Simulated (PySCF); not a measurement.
The multiplicity was assumed; other spin states weren't computed. The geometry has D3h symmetry (within 0.05 Å) and had no frequency check at the DFT level, so a distortion to lower symmetry isn't ruled out.

B3LYP has the VWN-RPA correlation part, as in Gaussian. Delta-SCF ions had no search for a lower state. Excitations are Tamm–Dancoff values on a coarser integration grid. The basis has no diffuse functions, so Rydberg states are missing or too high.

Zn3O3 cluster started as a six-membered ring (charge 0, multiplicity 1)

Method: B3LYP-D3(BJ)/def2-SVP // PBE0-D3(BJ)/def2-SVP (PySCF 2.14.0).

```
Quantity                                                Result
--------------------------------------  ----------------------
HOMO                                                  -6.85 eV
dipole moment                                           0.00 D
LUMO                                                  -2.55 eV
HOMO–LUMO gap                                          4.30 eV
S1 excitation (TDA)                                    3.22 eV
S1 oscillator strength                                   0.000
T1 excitation (TDA)                                    2.98 eV
S1–T1 gap (TDA)                                        0.24 eV
vertical ionisation energy (Delta-SCF)                 9.13 eV
total energy                                     -5563.0910 Ha
cost                                    roughly 6 core-minutes
```

```xyz
6

Zn     1.5353    -0.0009     0.0039
O      1.0008     1.7312     0.0031
Zn    -0.7669     1.3301    -0.0015
O     -1.9996     0.0012    -0.0051
Zn    -0.7684    -1.3292    -0.0023
O      0.9988    -1.7323     0.0020
```
Charge 0, spin multiplicity 1.
